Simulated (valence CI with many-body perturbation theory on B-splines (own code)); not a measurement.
The numbers below are computed, except where a source is named.
Energy levels of Sg LXXV

Level of theory: valence CI with perturbative core correlation (CI+MBPT): four valence electrons over a frozen Dirac-Fock core [Ar] 3d10, radial functions for each j: 11 s, 11 p, 10 d, 8 f, 5 g, 2 h, with the one-electron correlation potential Σ1, the two-electron term Σ2, the three-electron term Σ3, Breit, model QED; selected CI, second order for the rest, scaled by the run's own slope (own B-spline code, finite nucleus).

The last digits are not significant, and no measured levels were compared; by estimate large intervals hold to a few tenths of a per cent, small ones and those within an open d or f shell to about a per cent. Among the levels kept, up to 590 cm⁻¹ of a level comes from second order outside the variational space, and about a tenth of that is noise between levels of different J, which matters for small intervals.

Levels 91 to 135 of 170, with energies above the lowest level, (4s^2 4p1/2^2) J=0. "Leading %" is the weight of the configuration and term that name the level; weights of strongly mixed levels are sums over their largest components and can fall short. In the jj column 3d3/2^4 stands for four electrons in 3d with j = 3/2.

```
No.  Configuration  Term  J  E (Ry)  Leading %  Second component                   Leading jj
 91        4s4p4d²   ³D°  1  157.07         31  19 % 4s4p4d² ⁵F°      4s 4p1/2 4d3/2^2 (96 %)
 92        4s²4p4f    ¹D  2  157.09         56   34 % 4s²4p4f ³D      4s^2 4p3/2 4f7/2 (96 %)
 93        4s4p4d²   ³D°  2  157.43         28  16 % 4s4p4d² ⁵F°      4s 4p1/2 4d3/2^2 (95 %)
 94          4p³4d   ³F°  4  159.86         48    21 % 4p³4d ⁵D°   4p1/2^2 4p3/2 4d5/2 (92 %)
 95          4p³4d   ³D°  2  160.49         32    20 % 4p³4d ³P°   4p1/2^2 4p3/2 4d5/2 (92 %)
 96          4p³4d   ³D°  3  161.55         41    14 % 4p³4d ¹F°   4p1/2^2 4p3/2 4d5/2 (89 %)
 97          4p³4d   ³D°  1  162.08         28    26 % 4p³4d ³P°   4p1/2^2 4p3/2 4d5/2 (90 %)
 98         4s²4d²    ³F  4  162.39         70    24 % 4s²4d² ¹G          4s^2 4d5/2^2 (94 %)
 99         4s²4d²    ¹D  2  162.65         47    43 % 4s²4d² ³P          4s^2 4d5/2^2 (96 %)
100        4s4p4d²   ⁵G°  3  163.70         26  15 % 4s4p4d² ⁵F°  4s 4p1/2 4d3/2 4d5/2 (79 %)
101         4s²4d²    ¹S  0  163.70         63    35 % 4s²4d² ³P          4s^2 4d5/2^2 (98 %)
102        4s4p4d²   ⁵G°  4  163.89         22  19 % 4s4p4d² ³G°  4s 4p1/2 4d3/2 4d5/2 (75 %)
103        4s4p4d²   ⁵D°  2  163.97         24  22 % 4s4p4d² ³D°  4s 4p1/2 4d3/2 4d5/2 (87 %)
104        4s4p4d²   ⁵P°  1  164.23         36  34 % 4s4p4d² ⁵D°  4s 4p1/2 4d3/2 4d5/2 (96 %)
105        4s4p4d²   ³H°  5  164.70         23  17 % 4s4p4d² ¹H°  4s 4p1/2 4d3/2 4d5/2 (71 %)
106        4s4p4d²   ³H°  4  165.12         26  14 % 4s4p4d² ³G°  4s 4p1/2 4d3/2 4d5/2 (82 %)
107        4s4p²4f   ⁵G°  2  165.28         24  23 % 4s4p²4f ⁵F°  4s 4p1/2 4p3/2 4f5/2 (75 %)
108        4s4p²4f   ⁵G°  3  165.32         31  19 % 4s4p²4f ³G°  4s 4p1/2 4p3/2 4f5/2 (66 %)
109        4s4p²4f   ⁵F°  1  165.44         69  12 % 4s4p²4f ³D°  4s 4p1/2 4p3/2 4f5/2 (94 %)
110        4s4p4d²   ³G°  3  165.45         28  14 % 4s4p4d² ³F°  4s 4p1/2 4d3/2 4d5/2 (75 %)
111          4s4p³   ³P°  2  165.83         10   8 % 4s4p4d² ³F°  4s 4p1/2 4d3/2 4d5/2 (61 %)
112        4s4p²4f   ⁵G°  4  165.84         25  15 % 4s4p²4f ³F°  4s 4p1/2 4p3/2 4f5/2 (59 %)
113        4s4p²4f   ³G°  4  166.08         32  12 % 4s4p²4f ⁵G°  4s 4p1/2 4p3/2 4f5/2 (77 %)
114        4s4p²4f   ³F°  3  166.12         16   9 % 4s4p²4f ³G°  4s 4p1/2 4d3/2 4d5/2 (50 %)
115        4s4p4d²   ³D°  1  166.13         45  10 % 4s4p4d² ³P°  4s 4p1/2 4d3/2 4d5/2 (85 %)
116          4s4p³   ³P°  2  166.14         25    10 % 4s4p³ ⁵S°            4s 4p3/2^3 (49 %)
117        4s4p4d²   ³P°  0  166.34         49  25 % 4s4p4d² ⁵D°  4s 4p1/2 4d3/2 4d5/2 (97 %)
118        4s4p²4f   ³F°  2  166.64         11   9 % 4s4p4d² ⁵D°  4s 4p1/2 4d3/2 4d5/2 (56 %)
119        4s4p²4f   ³D°  1  167.05         27  25 % 4s4p²4f ⁵D°  4s 4p1/2 4p3/2 4f5/2 (78 %)
120        4s4p4d²   ³G°  3  167.08         12  10 % 4s4p²4f ³G°  4s 4p1/2 4d3/2 4d5/2 (67 %)
121        4s4p²4f   ³F°  3  167.23         15  10 % 4s4p²4f ⁵D°  4s 4p1/2 4p3/2 4f5/2 (54 %)
122        4s4p²4f   ³F°  2  167.24         12  11 % 4s4p4d² ⁵S°  4s 4p1/2 4d3/2 4d5/2 (59 %)
123        4s4p²4f   ³H°  5  167.27         24  21 % 4s4p²4f ⁵G°  4s 4p1/2 4p3/2 4f5/2 (64 %)
124        4s4p²4f   ³P°  0  167.34         62  36 % 4s4p²4f ⁵D°  4s 4p1/2 4p3/2 4f5/2 (98 %)
125        4s4p²4f   ⁵D°  4  167.57         15  14 % 4s4p4d² ³F°  4s 4p1/2 4d3/2 4d5/2 (39 %)
126        4s4p²4f   ³G°  3  167.64         53  10 % 4s4p²4f ⁵F°  4s 4p1/2 4p3/2 4f5/2 (84 %)
127        4s4p²4f   ³D°  2  167.73         17  10 % 4s4p4d² ³F°  4s 4p1/2 4d3/2 4d5/2 (50 %)
128        4s4p²4f   ³P°  1  168.14         19   8 % 4s4p²4f ³D°  4s 4p1/2 4p3/2 4f5/2 (38 %)
129        4s4p²4f   ³F°  2  168.15         38  18 % 4s4p²4f ¹D°  4s 4p1/2 4p3/2 4f5/2 (91 %)
130          4s4p³   ¹P°  1  168.22         16    11 % 4s4p³ ³D°  4s 4p1/2 4d3/2 4d5/2 (49 %)
131        4s4p²4f   ⁵F°  5  168.32         49  28 % 4s4p²4f ⁵G°  4s 4p1/2 4p3/2 4f7/2 (98 %)
132        4s4p²4f   ³H°  4  168.39         30  18 % 4s4p²4f ³G°  4s 4p1/2 4p3/2 4f5/2 (61 %)
133        4s4p²4f   ³F°  2  168.51         29  10 % 4s4p²4f ³D°  4s 4p1/2 4p3/2 4f5/2 (65 %)
134        4s4p²4f   ³D°  3  168.68         38  21 % 4s4p²4f ⁵D°  4s 4p1/2 4p3/2 4f7/2 (89 %)
135        4s4p²4f   ³G°  4  168.84         39  16 % 4s4p²4f ⁵D°  4s 4p1/2 4p3/2 4f7/2 (64 %)
```

Where two levels of one J and parity lie close, their mixing, g and order are uncertain.

Time and hardware: the calculation behind this took 2.6 min of wall time on one thread of Arm Neoverse V1. The host was shared with other jobs, which can slow a run.
